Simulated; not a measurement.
All-electron atom: the fermium ion Fm+ in [Rn] 5f12 7s1 (the NIST ground configuration). Calculated with a radial shooting solver on a logarithmic mesh with Libxc functionals: scalar-relativistic Kohn-Sham, PBEsol, spin-unpolarised, spherical densities, point nucleus.

Unscreened Slater integrals over Kohn-Sham orbitals (eV). Empty in this configuration: 6d.

integral,value
"F0(7s,7s)",7.0644
"F0(7s,5f)",8.9634
"G3(7s,5f)",0.49325
"F0(7s,6p)",8.6732
"G1(7s,6p)",0.93499
"F0(7s,6s)",8.8884
"G0(7s,6s)",0.32492
"F0(7s,6d)",7.4927
"G2(7s,6d)",3.2484
"F0(5f,5f)",22.393
"F2(5f,5f)",10.927
"F4(5f,5f)",7.0886
"F6(5f,5f)",5.1905
"F0(5f,6p)",17.381
"F2(5f,6p)",7.4615
"G2(5f,6p)",4.8518
"G4(5f,6p)",3.5537
"F0(5f,6s)",20.549
"G3(5f,6s)",6.3113
"F0(5f,6d)",10.641
"F2(5f,6d)",2.8554
"F4(5f,6d)",1.4134
"G1(5f,6d)",1.5700
"G3(5f,6d)",1.1295
"G5(5f,6d)",0.83656
"F0(6p,6p)",15.282
"F2(6p,6p)",8.3089
"F0(6p,6s)",16.943
"G1(6p,6s)",10.168
"F0(6p,6d)",10.198
"F2(6p,6d)",4.2469
"G1(6p,6d)",4.3248
"G3(6p,6d)",2.6637
"F0(6s,6s)",19.566
"F0(6s,6d)",10.578
"G2(6s,6d)",1.7921
"F0(6d,6d)",8.2087
"F2(6d,6d)",4.1269
"F4(6d,6d)",2.6622

Derived for the open shells (J is the average intra-shell exchange parameter used in DFT+U). 5f: F4/F2 = 0.649, F6/F2 = 0.475, J = (286 F2 + 195 F4 + 250 F6)/6435 = 0.9021 eV.

Timing: the run behind this took 0.21 s on one thread (processor not recorded).
